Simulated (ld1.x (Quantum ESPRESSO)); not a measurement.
neodymium RRKJ: all-electron and pseudo phase curves

Nd, norm-conserving RRKJ (Kleinman–Bylander form), made with ld1.x (Quantum ESPRESSO) 7.5 (LDA (PZ), scalar-relativistic). Core [Kr] 4d10, reference 4f4 5s2 5p6 5d0 6s1 6p0 (charge +1). Waves: 5s (bound): rc 2.30 bohr; 5d (bound, empty): rc 2.90 bohr; 4f (bound): rc 1.50 bohr; 5p (bound): rc 1.70 bohr. Local part: the p channel. Core correction: a·sin(br)/r model core inside 1.30 bohr. rho0 = 0.005.

Occupied shells without a wave of their own: 6s. They enter only through the test configuration that unscreens the potential, and ld1.x also counts them in the model core charge.

The phase is arctan(r·u′/u) with u = r·R(r), unwrapped; energies in Ry, scanned from -5 to 5 Ry. A pole is an energy at which the radial function vanishes at the test radius. The pseudo phase is shifted by a multiple of π to meet the all-electron one at the reference energy, and phase errors are pseudo minus all-electron; the curves can meet again beyond the range given. Levels narrower than the energy grid can be missing from the lists of poles.

Question: For each channel, where are the poles, and over which energies does the pseudopotential scatter like the atom?

Answer:

```json
{"channel": "s", "radius (bohr)": "3.16", "reference energy (Ry)": "-3.43", "poles, all-electron": "-3.38, 1.77", "poles, pseudo": "-3.38, 1.44", "unbroken range about the reference energy with phases within 0.05 rad": "below -0.8", "phase error 1 Ry above the reference energy (rad)": "-0.001"}
{"channel": "p", "radius (bohr)": "3.16", "reference energy (Ry)": "-2.07", "poles, all-electron": "-1.93, 2.92", "poles, pseudo": "-1.93, 2.80", "unbroken range about the reference energy with phases within 0.05 rad": "below 0.3", "phase error 1 Ry above the reference energy (rad)": "-0.001"}
{"channel": "d", "radius (bohr)": "3.16", "reference energy (Ry)": "-0.55", "poles, all-electron": "0.12, 4.96", "poles, pseudo": "0.12, 4.95", "unbroken range about the reference energy with phases within 0.05 rad": "the whole range", "phase error 1 Ry above the reference energy (rad)": "+0.001"}
{"channel": "f", "radius (bohr)": "3.16", "reference energy (Ry)": "-0.58", "poles, all-electron": "-0.54, 2.60", "poles, pseudo": "-0.54, 2.85", "unbroken range about the reference energy with phases within 0.05 rad": "below 0.6", "phase error 1 Ry above the reference energy (rad)": "+0.024"}
```

ld1.x takes every shell without a wave as core, so the model core holds the 6s electrons as well and exchange and correlation see them twice. This cancels in the reference configuration, but the file is broken for other ones, and its errors say nothing about a proper core correction.

Phases in the p channel:

```csv
E (Ry),all-electron,pseudo
-5.00,1.409,1.409
-4.74,1.403,1.403
-4.48,1.395,1.395
-4.22,1.387,1.387
-3.96,1.378,1.378
-3.70,1.366,1.366
-3.44,1.351,1.351
-3.18,1.331,1.331
-2.92,1.302,1.302
-2.66,1.248,1.248
-2.40,1.092,1.091
-2.14,-0.818,-0.818
-1.88,-1.608,-1.608
-1.62,-1.719,-1.719
-1.36,-1.777,-1.778
-1.10,-1.827,-1.828
-0.84,-1.881,-1.883
-0.58,-1.951,-1.954
-0.32,-2.055,-2.060
-0.06,-2.232,-2.244
0.20,-2.582,-2.615
0.46,-3.245,-3.306
0.72,-3.895,-3.941
0.98,-4.233,-4.260
1.24,-4.404,-4.422
1.50,-4.503,-4.516
1.76,-4.567,-4.579
2.02,-4.614,-4.624
2.28,-4.649,-4.659
2.54,-4.678,-4.688
2.80,-4.702,-4.713
3.06,-4.724,-4.735
3.32,-4.744,-4.757
3.58,-4.764,-4.779
3.84,-4.784,-4.802
4.10,-4.806,-4.828
4.36,-4.830,-4.859
4.62,-4.858,-4.899
4.88,-4.894,-4.954
```

The run behind this took 2.2 s on one thread (processor not recorded).
